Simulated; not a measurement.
The numbers below are computed, except where a source is named.
All-electron atom: the iridium ion Ir3+ in [Xe] 4f14 5d6. Level of theory: Dirac Kohn-Sham, LDA (Slater exchange, Perdew-Wang correlation), spin-unpolarised, spherical densities, finite nucleus; open shells fill j = l - 1/2 first; Fermi nuclear charge, rms radius 5.4032 fm (a radial shooting solver on a logarithmic mesh with Libxc functionals).

Unscreened Slater integrals over Kohn-Sham orbitals (cm^-1). Large and small components are both included.

integral,value
"F0(5d5/2,5d5/2)",126300
"F2(5d5/2,5d5/2)",65946
"F4(5d5/2,5d5/2)",43738
"F0(5d5/2,5d3/2)",128130
"F2(5d5/2,5d3/2)",66843
"G2(5d5/2,5d3/2)",66765
"G4(5d5/2,5d3/2)",44295
"F0(5d5/2,5p3/2)",143250
"F2(5d5/2,5p3/2)",71215
"G1(5d5/2,5p3/2)",86056
"G3(5d5/2,5p3/2)",53235
"F0(5d5/2,4f7/2)",163030
"F2(5d5/2,4f7/2)",37879
"F4(5d5/2,4f7/2)",17651
"G1(5d5/2,4f7/2)",12797
"G3(5d5/2,4f7/2)",11866
"G5(5d5/2,4f7/2)",9440.5
"F0(5d3/2,5d3/2)",130060
"F2(5d3/2,5d3/2)",67886
"F0(5d3/2,5p3/2)",146100
"F2(5d3/2,5p3/2)",73581
"G1(5d3/2,5p3/2)",90320
"G3(5d3/2,5p3/2)",55871
"F0(5d3/2,4f7/2)",167450
"F2(5d3/2,4f7/2)",40145
"G3(5d3/2,4f7/2)",12867
"G5(5d3/2,4f7/2)",10204
"F0(5p3/2,5p3/2)",171000
"F2(5p3/2,5p3/2)",92133
"F0(5p3/2,4f7/2)",210890
"F2(5p3/2,4f7/2)",65019
"G2(5p3/2,4f7/2)",25326
"G4(5p3/2,4f7/2)",21238
"F0(4f7/2,4f7/2)",373670
"F2(4f7/2,4f7/2)",183790
"F4(4f7/2,4f7/2)",116620
"F6(4f7/2,4f7/2)",84288

The run behind this took 0.16 s of wall time on one thread (processor not recorded).
